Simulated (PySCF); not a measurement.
C₆H₈, SMILES CC#CC1CC1.

Geometry: B3LYP-D3(BJ)/def2-SVP.

Two levels are set side by side: TDA-PBE/def2-SVPD (PySCF) and TDA-ωB97X/def2-SVPD (PySCF). Vertical, same geometry. The lowest singlet is HOMO→LUMO 99 % with PBE and HOMO→LUMO+1 30 %, HOMO→LUMO+4 28 %, HOMO→LUMO+6 19 %, HOMO→LUMO 8 % with the other functional; states are paired by order. Differences are taken from unrounded values.

```tsv
quantity	TDA-PBE
lowest singlet excitation (eV)	5.64
lowest triplet excitation (TDA) (eV)	5.10
first bright state (f over 0.05) (eV)	6.61
its oscillator strength	0.12
```

**Question.** These are the TDA-PBE values. What does TDA-ωB97X give? (An estimate is asked for; the answer gives what the named calculation found.)

**Answer.** 
```csv
quantity,TDA-ωB97X,TDA-PBE minus TDA-ωB97X
lowest singlet excitation (eV),6.29,-0.65
lowest triplet excitation (TDA) (eV),5.33,-0.23
first bright state (f over 0.05) (eV),8.50,-1.89
its oscillator strength,0.16,-0.04
```

A lower first singlet is the usual sign of a functional without exact exchange. Differences between two approximate levels are no errors against the true value.

Rough cost on one machine, each run with all the roots and properties that it gave: TDA-ωB97X against TDA-PBE about 4 times.
